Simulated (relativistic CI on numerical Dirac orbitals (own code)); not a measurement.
**Po LXXXI: computed level list**

Calculated at this level of theory: Dirac-Coulomb-Breit CI, KLI orbitals optimised for each configuration, model QED, unscaled Slater integrals (own radial code, finite nucleus).

Configuration list (outside the closed core 1s2): 2s2, 2s 2p, 2p2, 2p 3s, 2p 3p, 2s 3s, 2s 3p, 2s 3d, 2s 4s, 2s 4p, 2s 4d, 2s 4f, 2s 5s, 2s 5p, 3s2, 2s 5d, 2s 5f, 2s 5g, 3s 3p, 3p2. Levels of other configurations are missing.

```
No.  Configuration  Term  J   E (eV)    %  jj configuration (%)
  1            2s2    1S  0      0.0   98           closed (98)
  2          2s 2p   3P°  0    219.6  100        2s 2p1/2 (100)
  3          2s 2p   3P°  1    257.7   69        2s 2p1/2 (100)
  4            2p2    3P  0    607.4   67          2p1/2^2 (98)
  5          2s 2p   3P°  2   2883.4  100        2s 2p3/2 (100)
  6          2s 2p   1P°  1   2991.2   69        2s 2p3/2 (100)
  7            2p2    3P  1   3218.5  100     2p1/2 2p3/2 (100)
  8            2p2    1D  2   3236.2   66     2p1/2 2p3/2 (100)
  9            2p2    3P  2   5899.0   66         2p3/2^2 (100)
 10            2p2    1S  0   5980.3   68         2p3/2^2 (100)
 11          2s 3s    3S  1  14822.9  100           2s 3s (100)
 12          2s 3s    1S  0  14865.9   99            2s 3s (99)
 13          2s 3p   3P°  1  14922.4   66         2s 3p1/2 (99)
 14          2s 3p   3P°  0  14923.4  100        2s 3p1/2 (100)
 15          2p 3s   3P°  0  15090.7  100        2p1/2 3s (100)
 16          2p 3s   3P°  1  15093.5   66         2p1/2 3s (99)
 17          2p 3p    3D  1  15150.1   74     2p1/2 3p1/2 (100)
 18          2p 3p    3P  0  15218.9   67      2p1/2 3p1/2 (99)
 19          2s 3p   3P°  2  15712.1  100        2s 3p3/2 (100)
 20          2s 3p   1P°  1  15720.7   67        2s 3p3/2 (100)
 21          2s 3d    3D  1  15750.1  100        2s 3d3/2 (100)
 22          2s 3d    3D  2  15755.8   66         2s 3d3/2 (99)
 23          2s 3d    3D  3  15954.5  100        2s 3d5/2 (100)
 24          2p 3p    3D  2  15956.5   31      2p1/2 3p3/2 (60)
 25          2p 3p    3P  1  15968.2   49     2p1/2 3p3/2 (100)
 26          2s 3d    1D  2  15986.2   38         2s 3d5/2 (60)
 27          2p 3s   3P°  2  17784.6  100        2p3/2 3s (100)
 28          2p 3s   1P°  1  17796.4   67        2p3/2 3s (100)
 29          2p 3p    3P  1  17871.8   51     2p3/2 3p1/2 (100)
 30          2p 3p    3D  2  17872.6   49     2p3/2 3p1/2 (100)
 31          2p 3p    3D  3  18642.3  100     2p3/2 3p3/2 (100)
 32          2p 3p    1P  1  18643.6   55     2p3/2 3p3/2 (100)
 33          2p 3p    3P  2  18680.8   66     2p3/2 3p3/2 (100)
 34          2p 3p    1S  0  18714.9   67     2p3/2 3p3/2 (100)
 35          2s 4s    3S  1  19864.7  100           2s 4s (100)
 36          2s 4s    1S  0  19880.3  100           2s 4s (100)
 37          2s 4p   3P°  1  19903.6   67        2s 4p1/2 (100)
 38          2s 4p   3P°  0  19903.7  100        2s 4p1/2 (100)
 39          2s 4p   3P°  2  20232.5  100        2s 4p3/2 (100)
 40          2s 4p   1P°  1  20235.3   67        2s 4p3/2 (100)
 41          2s 4d    3D  1  20247.6  100        2s 4d3/2 (100)
 42          2s 4d    3D  2  20249.8   65        2s 4d3/2 (100)
 43          2s 4d    3D  3  20334.9  100        2s 4d5/2 (100)
 44          2s 4d    1D  2  20341.8   65        2s 4d5/2 (100)
 45          2s 4f   3F°  3  20344.5   59        2s 4f5/2 (100)
 46          2s 4f   3F°  2  20345.0  100        2s 4f5/2 (100)
 47          2s 4f   3F°  4  20385.9  100        2s 4f7/2 (100)
 48          2s 4f   1F°  3  20387.6   59        2s 4f7/2 (100)
 49          2s 5s    3S  1  22136.4  100           2s 5s (100)
 50          2s 5s    1S  0  22143.5  100           2s 5s (100)
 51          2s 5p   3P°  1  22155.6   67        2s 5p1/2 (100)
 52          2s 5p   3P°  0  22155.6  100        2s 5p1/2 (100)
 53          2s 5p   3P°  2  22322.2  100        2s 5p3/2 (100)
 54          2s 5p   1P°  1  22323.5   67        2s 5p3/2 (100)
 55          2s 5d    3D  1  22329.8  100        2s 5d3/2 (100)
 56          2s 5d    3D  2  22330.8   64        2s 5d3/2 (100)
 57          2s 5d    3D  3  22374.6  100        2s 5d5/2 (100)
 58          2s 5d    1D  2  22377.8   64        2s 5d5/2 (100)
 59          2s 5f   3F°  3  22379.3   59        2s 5f5/2 (100)
 60          2s 5f   3F°  2  22379.4  100        2s 5f5/2 (100)
 61          2s 5f   3F°  4  22400.4  100        2s 5f7/2 (100)
 62          2s 5g    3G  4  22401.3   56        2s 5g7/2 (100)
 63          2s 5f   1F°  3  22401.5   59        2s 5f7/2 (100)
 64          2s 5g    3G  3  22401.6  100        2s 5g7/2 (100)
 65          2s 5g    3G  5  22414.0  100        2s 5g9/2 (100)
 66          2s 5g    1G  4  22414.3   56        2s 5g9/2 (100)
```

Energies count from the lowest computed level; ° marks odd parity. Filled j subshells are mostly left out of the jj labels.

The mean weight of the leading LS term, summed over parents, in these 66 levels is 80 %, and that of the leading jj configuration (from the same eigenvectors) 99 %, so the LS labels are nominal.

At this charge energies of transitions that change n are usually good to better than 1 %, and those within a shell (Δn = 0) to a few per cent.

LS names give the leading component of a level, which can be under half, so a name can repeat, a term be missing and a line seem to break the LS rules.

Cost: the run behind this took 1.2 s of wall time on one thread (processor not recorded).
